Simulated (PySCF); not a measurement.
Energy profile

The step: CH₄BClO ([CH3][B]([OH])[Cl]) → CH₂BCl ([CH2][B][Cl]) + H₂O (still joined by a long B–O bond); bonds formed: O2–H4; bonds broken: C3–H4; bonds weakened to dative contacts: B1–O2 (atoms numbered as in the saddle structure below).

```
8
angstrom
B 0.0567 0.4950 0.4394
O -0.3626 -0.8844 0.9991
C 0.3238 0.2658 -0.9623
H 0.2187 -1.0093 0.0115
Cl 0.3876 1.7237 1.6325
H -1.3116 -1.0690 1.0000
H 0.9930 0.8731 -1.5598
H -0.3056 -0.3949 -1.5605
```

Electronic energies by CCSD(T) at an estimated basis limit (MP2 extrapolated from triple and quadruple zeta, plus CCSD(T) − MP2 in triple zeta), on PBE0-D4/def2-TZVP structures; CH₄BClO, singlet; no counterpoise correction. PySCF 2.14 with density fitting (its default auxiliary sets; JK sets also for MP2 and CCSD(T)); basis: def2-TZVPP and def2-QZVPP; cores frozen in the correlated methods. Extrapolation: Hartree–Fock as exp(−7.88 √X), correlation as X^−2.97.

(1) Give the profile in kJ/mol, counted from the start structure. (To be estimated.)

T1 diagnostic: at most 0.013.

## Answers

(1) By the calculation:
```tsv
point	kJ/mol
start structure	0.0
saddle	356.9
end structure	289.1
separated: CH₂BCl (linked as [CH2][B][Cl]; B1, C3, Cl5, H7, H8; singlet) + H₂O (O2, H4, H6; singlet)	355.6
```

For scale, one of the runs: CCSD(T)/def2-TZVPP, 191 basis functions, launched by `OMP_NUM_THREADS=4 python run.py`. Hardware: 4 CPU threads of an INTEL XEON PLATINUM 8581C, shared host. Wall time 2.8 min; peak host memory 2.2 GiB.

Hardware used for the timed runs behind this: 4 threads of Intel Xeon Platinum 8581C. The machines were shared with other jobs.
